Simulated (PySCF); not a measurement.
Geometries of 2 isomers of C3H10Ge2O, from PBE0-D3(BJ)/def2-SVP geometry optimisation, gas phase (PySCF). One conformer each, no zero-point energy, no frequencies.

Question: Which isomer lies lower at this level?
A.
```xyz
16
angstrom
Ge    -2.625    0.699   -0.284
O     -0.897    1.136   -0.164
C      0.094    0.164   -0.359
C      1.507    0.775   -0.384
Ge     2.173   -0.918    0.383
C      0.230   -0.908    0.747
H     -3.039   -0.167    0.922
H     -3.364    2.042   -0.286
H     -2.841   -0.084   -1.597
H     -0.072   -0.361   -1.325
H      1.850    1.173   -1.348
H      1.571    1.565    0.380
H      2.634   -1.969   -0.643
H      3.146   -0.862    1.572
H     -0.391   -1.809    0.646
H      0.054   -0.449    1.734
```
B.
```xyz
16
angstrom
Ge     2.563   -0.080   -0.151
O      1.137    0.589   -0.965
Ge    -0.077   -0.128   -2.055
C     -1.705   -0.210   -1.018
C     -1.911    0.796    0.085
C     -1.644   -0.633    0.426
H      3.108   -1.275   -0.962
H      2.155   -0.543    1.263
H      3.600    1.052   -0.069
H     -0.197    0.813   -3.270
H      0.420   -1.527   -2.491
H     -2.599   -0.510   -1.575
H     -1.109    1.516    0.271
H     -2.921    1.188    0.235
H     -0.668   -0.878    0.858
H     -2.467   -1.241    0.814
```

Answer: B. That is `[GeH3][O][GeH2][CH]1CC1`, 13.0 kcal/mol below the other.

```tsv
SMILES	atoms numbered as above	E (Eh)	relative (kcal/mol)	relative (kJ/mol)	dipole (D)
[GeH3][O][GeH2][CH]1CC1	[GeH3:1][O:2][GeH2:3][CH:4]1[CH2:5][CH2:6]1	-4348.15747	0.0	0.0	1.02
[GeH3][O]C1[CH2][GeH2][CH2]1	[GeH3:1][O:2][CH:3]1[CH2:4][GeH2:5][CH2:6]1	-4348.13670	13.0	54.5	0.98
```

As drawn, the lower has a three-membered ring, which the higher lacks; the higher has a four-membered ring, which the lower lacks.

Cost: of two timed runs behind this (PBE0-D3(BJ)/def2-SVP geometry optimisation; inputs of 16 atoms), the shorter needed 4.4 min of wall time and the longer 5.7 min, on one thread of Intel Xeon at 2.5 GHz (where recorded). Some hosts were shared with other jobs.
